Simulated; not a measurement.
Results of a calculation; reference values are marked as such.
C2+, configuration 1s1 2s2 3s1 (not the ground configuration).

Level of theory: Dirac Kohn-Sham, BLYP, spin-unpolarised, spherical densities, finite nucleus; Fermi nuclear charge, rms radius 2.4702 fm (a radial shooting solver on a logarithmic mesh with Libxc functionals).

Energy parts (Ry):
part                      energy
total                  -48.97255
kinetic                 48.90722
electron-nucleus      -106.02926
Hartree                 13.57533
exchange-correlation    -5.42584

Orbitals (lengths in bohr, moments of r in powers of bohr; r(90%) holds 90 % of the orbital's charge):
orbital  occ.  eigenvalue (Ry)     <r>    <r^4>    <r^2>  r(90%)
1s1/2       1        -27.57019  0.2559  0.01994  0.08801   0.456
2s1/2       2         -4.04679   1.180    4.646    1.639    1.82
3s1/2       1         -1.19037   3.219    205.2    11.76    4.69

The highest occupied level is 3s1/2 at -16.196 eV. The density falls to 0.001 e/bohr^3 at r = 4.16 bohr.

Cost: the calculation behind this took 0.04 s (wall time) on one thread (processor not recorded).
